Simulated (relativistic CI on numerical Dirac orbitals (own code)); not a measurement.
Energy levels of Og¹⁰⁸⁺

These numbers are calculated, not measured: Dirac-Coulomb-Breit CI, KLI orbitals optimised for each configuration, a model potential for QED, unscaled Slater integrals (own radial code, finite nucleus).

CI space (outside the closed core 1s2): 2s²2p⁶, 2s²2p⁵3s, 2s²2p⁵3p, 2s²2p⁵3d, 2s2p⁶3s, 2s²2p⁵4s, 2s²2p⁴3s², 2s²2p⁵4p, 2s²2p⁵4d, 2s²2p⁵4f, 2s2p⁶3p, 2s²2p⁴3s3p, 2s2p⁶3d, 2s²2p⁴3s3d, 2s²2p⁴3p², 2s²2p⁴3p3d. Levels of other configurations are missing.

```
No.  Configuration  Term  J   E (Ry)    %  Next component (%)  Lifetime (s)
  1         2s²2p⁶    ¹S  0     0.00  100                                  
  2       2s²2p⁵3s   ³P°  2  1446.30  100                          3.15e-12
  3       2s²2p⁵3s   ¹P°  1  1447.73   67              33 ³P°      5.37e-16
  4       2s²2p⁵3p    ³D  2  1466.06   50               33 ¹D      8.43e-14
  5       2s²2p⁵3p    ³P  1  1466.36   50               30 ³S      1.84e-13
  6       2s²2p⁵3p    ³D  3  1778.17  100                          3.51e-15
  7       2s²2p⁵3p    ¹P  1  1778.41   56               37 ³S      3.52e-15
  8       2s²2p⁵3p    ³P  2  1780.29   67               33 ¹D      3.27e-15
  9       2s²2p⁵3p    ¹S  0  1788.92   66               34 ³P      3.20e-15
 10       2s²2p⁵3d   ³P°  0  1799.68  100                          4.52e-15
 11       2s²2p⁵3d   ³F°  3  1799.81   53              40 ¹F°      4.51e-15
 12       2s²2p⁵3d   ³P°  1  1800.59   56              38 ³D°      5.35e-16
 13       2s²2p⁵3d   ³D°  2  1801.60   54              20 ¹D°      4.44e-15
 14       2s²2p⁵3d   ³F°  4  1853.10  100                          2.58e-13
 15       2s²2p⁵3d   ¹D°  2  1854.41   47              42 ³P°      9.65e-14
 16       2s²2p⁵3d   ³D°  3  1855.63   71              27 ¹F°      2.49e-13
 17       2s²2p⁵3d   ¹P°  1  1858.88   61              27 ³P°      5.14e-17
 18       2s²2p⁵4s   ³P°  2  2276.81  100                          1.14e-15
 19       2s²2p⁵4s   ¹P°  1  2277.26   67              33 ³P°      6.66e-16
 20       2s²2p⁵4p    ³D  2  2284.55   50               33 ¹D      9.09e-16
 21       2s²2p⁵4p    ³P  1  2284.68   50               30 ³S      9.05e-16
 22       2s²2p⁵4p    ³D  3  2411.29  100                          4.50e-15
 23       2s²2p⁵4p    ¹P  1  2411.38   56               37 ³S      4.33e-15
 24       2s²2p⁵4p    ³P  2  2412.10   67               33 ¹D      4.35e-15
 25       2s²2p⁵4p    ¹S  0  2414.78   66               33 ³P      4.64e-15
 26       2s²2p⁵4d   ³P°  0  2419.43  100                          1.42e-15
 27       2s²2p⁵4d   ³F°  3  2419.46   53              40 ¹F°      1.43e-15
 28       2s²2p⁵4d   ³P°  1  2419.75   56              39 ³D°      8.05e-16
 29       2s²2p⁵4d   ³D°  2  2420.12   54              20 ¹D°      1.44e-15
 30       2s²2p⁵4d   ³F°  4  2442.52  100                          1.03e-15
```

Energies count from the lowest computed level; ° marks odd parity; lifetimes are radiative, by E1, M1, E2, M2 decay to levels of this space only.

The mean weight of the leading LS term, summed over parents, in these 30 levels is 71 %, and that of the leading jj configuration (from the same eigenvectors) 100 %, so jj coupling describes them better and the LS labels are nominal.

At this charge energies of transitions that change n are usually good to better than 1 %, and those within a shell (Δn = 0) to a few per cent.

LS names give the leading component of a level, which can be under half, so a name can repeat, a term be missing and a line seem to break the LS rules.

Cost: the calculation behind this needed 1.8 s on one thread (processor not recorded).
